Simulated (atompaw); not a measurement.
Pseudopotential generation for K: PAW (atompaw), PBE, scalar-relativistic.

atompaw 4.2.0.5 was run on this input:

```
K 19
GGA-PBE scalarrelativistic loggrid 1500 logderivrange -5 5 251
4 4 3 0 0 0
4 0 0
4 1 1
3 2 0
0 0 0
c
c
v
v
c
v
v
v
2
3.00 2.55 2.95 2.95
n
n
y
2.45
n
bloechl sinc
3 0 troulliermartins
PWSCFOUT
UPFDX 0.0125d0 UPFXMIN -7.d0 UPFZMESH 19.d0
END
```

Command:

```bash
atompaw < K.input > K.log
```

Output (summary file):

```
Completed calculations for K (AE)

 Exchange-correlation type: GGA, Perdew-Burke-Ernzerhof

 Radial integration grid is logarithmic
 r0 =   4.2633078E-04 h =   8.1002849E-03   n =      1500 rmax =   8.0000000E+01

 Scalar relativistic calculation

 AEatom converged in  57 iterations
   nz     =  19.00
   delta  =       1.367885352063E-13

 All Electron Orbital energies:
  n  l      occupancy      energy
  1  0      2.0000000E+00 -2.5899065E+02
  2  0      2.0000000E+00 -2.6084773E+01
  3  0      2.0000000E+00 -2.7064736E+00
  4  0      0.0000000E+00 -2.1937749E-01
  2  1      6.0000000E+00 -2.0698197E+01
  3  1      6.0000000E+00 -1.4899682E+00
  4  1      1.0000000E+00 -1.0196209E-01
  3  2      0.0000000E+00 -3.3483047E-02

 Total energy
   Total                    :    -1204.05943147518042

 ---
 Completed calculations for K (SC)

 Exchange-correlation type: GGA, Perdew-Burke-Ernzerhof

 Radial integration grid is logarithmic
 r0 =   4.2633078E-04 h =   8.1002849E-03   n =      1500 rmax =   8.0000000E+01

 Scalar relativistic calculation

 SCatom converged in   4 iterations
   nz     =  19.00
   delta  =       3.229349989366E-16

 Valence Electron Orbital energies:
  n  l      occupancy      energy
   3  0      2.0000000E+00 -2.7064736E+00
   4  0      0.0000000E+00 -2.1937749E-01
   3  1      6.0000000E+00 -1.4899682E+00
   4  1      1.0000000E+00 -1.0196209E-01
   3  2      0.0000000E+00 -3.3483047E-02

 Total energy
   Total                    :    -1204.05943147239145
   Valence                  :     -112.82042519621940

 PAW parameters:
       lmax =            2
         rc =    3.0079984060674043
        irc =         1095
   rc_shape =    2.5580474503979858
    rc_vloc =    2.9596528813239273
    rc_core =    2.9596528813239273
   Vloc: Norm-conserving Troullier-Martins with l= 3;e=   0.0000E+00
   Projector type: Bloechl + Gram-Schmidt ortho.
   Sinc^2 compensation charge shape zeroed at   2.5580E+00

 Number of basis functions     6
 No.   n  nodes  l      Energy         Cp coeff         Occ
  1    3    2    0   -0.2706474E+01  0.7453660E+00  0.2000000E+01
  2    4    3    0   -0.2193775E+00 -0.1998319E+00  0.0000000E+00
  3    3    1    1   -0.1489968E+01  0.2166052E+01  0.6000000E+01
  4    4    2    1   -0.1019621E+00  0.2991790E+01  0.1000000E+01
  5    3    0    2   -0.3348305E-01  0.2005555E+01  0.0000000E+00
  6  999    1    2    0.2450000E+01  0.6523695E+01  0.0000000E+00

 Eigenvalues of overlap operator (in the basis of projectors):
    1        8.85997832E-01
    2        1.09935680E+00
    3        2.29966212E+00
    4        6.52564838E+00
    5        3.07766653E+01
    6        3.30106807E+01

 Orbital leakage outside PAW augmentation regions
   orb  is_core?  %out_of_sphere
   1 0    T           0.00
   2 0    T           0.00
   3 0    F           0.44
   4 0    F          85.82
   2 1    T           0.00
   3 1    F           1.93
   4 1    F          96.41
   3 2    F          85.09

 Summary of PAW energies
   Total valence energy     :   -112.82042364297311
   Smooth energy            :      4.65132137269194
   One center               :   -117.47174501566505
   Smooth kinetic           :     12.31946564686641
   Vloc energy              :     -3.10342329600882
   Smooth exch-corr         :     -5.83851013930914
   One-center xc            :    -60.80847908769631
```

The run took about 12 s on one core of a shared server CPU.
